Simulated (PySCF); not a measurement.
Species: Ti(SMe)4, `C[S][Ti]([S]C)([S]C)[S]C`. The columns A, B, C and D hold Mulliken, IAO, Hirshfeld and ESP-fitted charges (e) of one PBE0/pcSseg-1 (pcSseg-2 on Ti) density (PySCF), in a shuffled order. Coordinates in Å (PBE0-D3(BJ)/def2-SVP); the density's dipole moment is (-0.86, 0.27, 0.24) D.

```json
{"atom": "Ti1", "x": "0.106", "y": "0.131", "z": "-0.008", "A": "+0.302", "B": "+0.965", "C": "+0.535", "D": "+0.703"}
{"atom": "S2", "x": "0.095", "y": "-0.119", "z": "2.256", "A": "-0.123", "B": "-0.280", "C": "-0.307", "D": "-0.309"}
{"atom": "C3", "x": "0.319", "y": "-1.920", "z": "2.448", "A": "-0.109", "B": "-0.479", "C": "-0.369", "D": "-0.190"}
{"atom": "H4", "x": "0.997", "y": "-2.321", "z": "1.685", "A": "+0.045", "B": "+0.164", "C": "+0.184", "D": "+0.070"}
{"atom": "H5", "x": "-0.651", "y": "-2.430", "z": "2.377", "A": "+0.046", "B": "+0.158", "C": "+0.159", "D": "+0.105"}
{"atom": "H6", "x": "0.751", "y": "-2.096", "z": "3.443", "A": "+0.051", "B": "+0.164", "C": "+0.161", "D": "+0.139"}
{"atom": "S7", "x": "2.244", "y": "0.005", "z": "-0.704", "A": "-0.111", "B": "-0.223", "C": "-0.279", "D": "-0.305"}
{"atom": "C8", "x": "2.096", "y": "0.374", "z": "-2.488", "A": "-0.110", "B": "-0.485", "C": "-0.380", "D": "-0.140"}
{"atom": "H9", "x": "1.599", "y": "-0.457", "z": "-3.006", "A": "+0.047", "B": "+0.163", "C": "+0.171", "D": "+0.085"}
{"atom": "H10", "x": "3.112", "y": "0.496", "z": "-2.886", "A": "+0.050", "B": "+0.164", "C": "+0.159", "D": "+0.125"}
{"atom": "H11", "x": "1.520", "y": "1.297", "z": "-2.643", "A": "+0.038", "B": "+0.162", "C": "+0.179", "D": "+0.054"}
{"atom": "S12", "x": "-0.899", "y": "1.933", "z": "-0.912", "A": "-0.103", "B": "-0.236", "C": "-0.244", "D": "-0.291"}
{"atom": "C13", "x": "-0.033", "y": "2.817", "z": "0.431", "A": "-0.102", "B": "-0.491", "C": "-0.420", "D": "-0.100"}
{"atom": "H14", "x": "-0.758", "y": "3.234", "z": "1.143", "A": "+0.055", "B": "+0.169", "C": "+0.178", "D": "+0.106"}
{"atom": "H15", "x": "0.591", "y": "3.613", "z": "0.005", "A": "+0.058", "B": "+0.172", "C": "+0.173", "D": "+0.123"}
{"atom": "H16", "x": "0.656", "y": "2.162", "z": "1.013", "A": "+0.035", "B": "+0.140", "C": "+0.218", "D": "+0.005"}
{"atom": "S17", "x": "-0.830", "y": "-1.655", "z": "-0.995", "A": "-0.102", "B": "-0.221", "C": "-0.247", "D": "-0.279"}
{"atom": "C18", "x": "-2.515", "y": "-1.308", "z": "-0.368", "A": "-0.108", "B": "-0.486", "C": "-0.394", "D": "-0.229"}
{"atom": "H19", "x": "-2.511", "y": "-0.537", "z": "0.419", "A": "+0.038", "B": "+0.152", "C": "+0.193", "D": "+0.048"}
{"atom": "H20", "x": "-2.923", "y": "-2.236", "z": "0.056", "A": "+0.051", "B": "+0.163", "C": "+0.161", "D": "+0.148"}
{"atom": "H21", "x": "-3.151", "y": "-0.967", "z": "-1.196", "A": "+0.051", "B": "+0.166", "C": "+0.168", "D": "+0.133"}
```

Problem. Which column most likely holds the ESP-fitted charges?

Solution. D. Σ q r misses the density's dipole by 0.04 D (D), 0.26 D (C), 0.45 D (A), 0.59 D (B). Charges fitted to the outside potential are the only set here that is tied to the molecule's multipoles.

Problem. And the Hirshfeld charges?

Solution. A. The mean sizes are 0.083 e (A), 0.175 e (D), 0.251 e (C), 0.276 e (B), and Hirshfeld charges are commonly the smallest of these schemes.

As computed, A = Hirshfeld, B = IAO, C = Mulliken, D = ESP-fitted. Hydrogens on carbon: Hirshfeld +0.04 to +0.06, IAO +0.14 to +0.17, Mulliken +0.16 to +0.22, ESP-fitted 0.00 to +0.15 e.

The Mulliken scheme counts on each atom the diagonal of the density matrix times the overlap matrix over that atom's basis functions. The IAO scheme counts the electrons in orthogonalised intrinsic atomic orbitals, a minimal basis polarised so that it spans the occupied orbitals exactly.

Isolated species at its PBE0-D3(BJ)/def2-SVP geometry, gas phase.

The PBE0/pcSseg-1 Ti:pcSseg-2 NMR shielding run behind this (21 atoms in its input) took 60 s (wall time) on 2 threads of Intel Xeon 6975P-C, with a peak memory of 2.4 GiB. The host was shared with other jobs.
